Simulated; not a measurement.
MnC₃₂N₉F₁₆⁻, that is MnN hexadecafluorophthalocyanine with one electron more. Charge -1, multiplicity 2. Geometry PBE-D4/def2-SVP, that of the neutral singlet; atoms count from 1.

Cartesian coordinates in Å:
```
F -6.828 2.043 3.273
C -5.889 1.321 2.663
C -6.199 0.003 2.256
F -7.419 -0.474 2.496
C -5.241 -0.801 1.609
F -5.574 -2.034 1.240
C -3.970 -0.255 1.388
C -3.660 1.067 1.795
C -4.613 1.870 2.433
F -4.364 3.115 2.828
C -2.275 1.300 1.409
N -1.659 2.449 1.633
C -0.415 2.670 1.243
N 0.441 1.799 0.597
C 1.636 2.456 0.375
N 2.721 1.991 -0.220
C 2.779 0.771 -0.728
N 1.799 -0.202 -0.715
C 2.290 -1.316 -1.369
N 1.676 -2.466 -1.588
C 0.430 -2.686 -1.203
N -0.411 -1.830 -0.519
C -1.621 -2.471 -0.337
N -2.705 -2.007 0.262
C -2.765 -0.786 0.767
N -1.769 0.171 0.793
C -1.565 -3.799 -0.933
C -2.503 -4.835 -1.029
F -3.732 -4.746 -0.531
C -2.112 -6.018 -1.682
F -2.966 -7.035 -1.792
C -0.815 -6.154 -2.230
F -0.490 -7.295 -2.838
C 0.124 -5.110 -2.138
F 1.331 -5.277 -2.669
C -0.265 -3.936 -1.482
C 3.647 -1.052 -1.830
C 4.574 -1.829 -2.535
F 4.322 -3.072 -2.937
C 5.828 -1.258 -2.822
F 6.747 -1.960 -3.484
C 6.137 0.061 -2.417
F 7.338 0.559 -2.710
C 5.201 0.843 -1.715
F 5.530 2.079 -1.354
C 3.957 0.269 -1.424
C 1.551 3.814 0.896
C 2.462 4.877 0.922
F 3.688 4.792 0.415
C 2.050 6.083 1.519
F 2.884 7.121 1.577
C 0.754 6.218 2.069
F 0.409 7.379 2.625
C -0.163 5.151 2.034
F -1.373 5.320 2.559
C 0.252 3.950 1.446
Mn 0.152 -0.159 0.400
N 0.652 -0.678 1.709
```

Single mean-field runs in def2-SVP are fitted with def2-universal-jkfit.

(1) Estimate the Mulliken populations from the PBE0/def2-SVP orbitals of the program.

(2) Where does the spin sit?

(3) And the Mayer bond orders between heavy atoms (over 0.3, the first 40 of 69)?

Results:

(1) 
```
atom  charge (e)  spin (α − β)  d electrons
  F1       -0.19          0.00            –
  C2        0.13          0.05            –
  C3        0.14         -0.03            –
  F4       -0.19          0.00            –
  C5        0.19          0.05            –
  F6       -0.18          0.00            –
  C7       -0.04         -0.04            –
  C8       -0.05          0.06            –
  C9        0.20         -0.04            –
 F10       -0.17          0.00            –
 C11        0.17         -0.04            –
 N12       -0.13          0.15            –
 C13        0.17         -0.04            –
 N14       -0.41          0.03            –
 C15        0.14          0.16            –
 N16       -0.09         -0.07            –
 C17        0.14          0.16            –
 N18       -0.41          0.03            –
 C19        0.17         -0.04            –
 N20       -0.13          0.15            –
 C21        0.17         -0.04            –
 N22       -0.41          0.03            –
 C23        0.14          0.16            –
 N24       -0.09         -0.07            –
 C25        0.14          0.16            –
 N26       -0.41          0.03            –
 C27       -0.04         -0.04            –
 C28        0.19          0.05            –
 F29       -0.18          0.00            –
 C30        0.14         -0.03            –
 F31       -0.19          0.00            –
 C32        0.13          0.05            –
 F33       -0.19          0.00            –
 C34        0.20         -0.04            –
 F35       -0.17          0.00            –
 C36       -0.05          0.06            –
 C37       -0.05          0.06            –
 C38        0.20         -0.04            –
 F39       -0.17          0.00            –
 C40        0.13          0.05            –
 F41       -0.19          0.00            –
 C42        0.14         -0.03            –
 F43       -0.19          0.00            –
 C44        0.19          0.05            –
 F45       -0.18          0.00            –
 C46       -0.04         -0.04            –
 C47       -0.04         -0.04            –
 C48        0.19          0.05            –
 F49       -0.18          0.00            –
 C50        0.14         -0.03            –
 F51       -0.19          0.00            –
 C52        0.13          0.05            –
 F53       -0.19          0.00            –
 C54        0.20         -0.04            –
 F55       -0.17          0.00            –
 C56       -0.05          0.06            –
Mn57        0.71         -0.13         5.39
 N58       -0.19          0.12            –
```
Mulliken values depend strongly on the basis.

(2) Summed by element: F 0.01, C 0.70, N 0.41, Mn -0.13, of 1 unpaired in all. Largest on single atoms: C25 0.16, C17 0.16, C23 0.16.

(3) N14–Mn57 0.57 (1.99 Å); N18–Mn57 0.57 (1.99 Å); N22–Mn57 0.57 (1.99 Å); N26–Mn57 0.57 (1.99 Å); Mn57–N58 2.89 (1.49 Å); F1–C2 1.09 (1.33 Å); C2–C3 1.25 (1.41 Å); C2–C9 1.30 (1.41 Å); C3–F4 1.09 (1.33 Å); C3–C5 1.31 (1.41 Å); C5–F6 1.17 (1.33 Å); C5–C7 1.23 (1.40 Å); C7–C8 1.35 (1.42 Å); C7–C25 1.08 (1.46 Å); C8–C9 1.24 (1.40 Å); C8–C11 1.07 (1.46 Å); C9–F10 1.17 (1.33 Å); C11–N12 1.57 (1.32 Å); C11–N26 1.25 (1.38 Å); N12–C13 1.57 (1.32 Å); C13–N14 1.25 (1.38 Å); C13–C56 1.07 (1.46 Å); N14–C15 1.16 (1.38 Å); C15–N16 1.59 (1.32 Å); C15–C47 1.08 (1.46 Å); N16–C17 1.59 (1.32 Å); C17–N18 1.16 (1.38 Å); C17–C46 1.08 (1.46 Å); N18–C19 1.25 (1.38 Å); C19–N20 1.57 (1.32 Å); C19–C37 1.07 (1.46 Å); N20–C21 1.57 (1.32 Å); C21–N22 1.25 (1.38 Å); C21–C36 1.07 (1.46 Å); N22–C23 1.16 (1.38 Å); C23–N24 1.59 (1.32 Å); C23–C27 1.08 (1.46 Å); N24–C25 1.59 (1.32 Å); C25–N26 1.16 (1.38 Å); C27–C28 1.23 (1.40 Å).
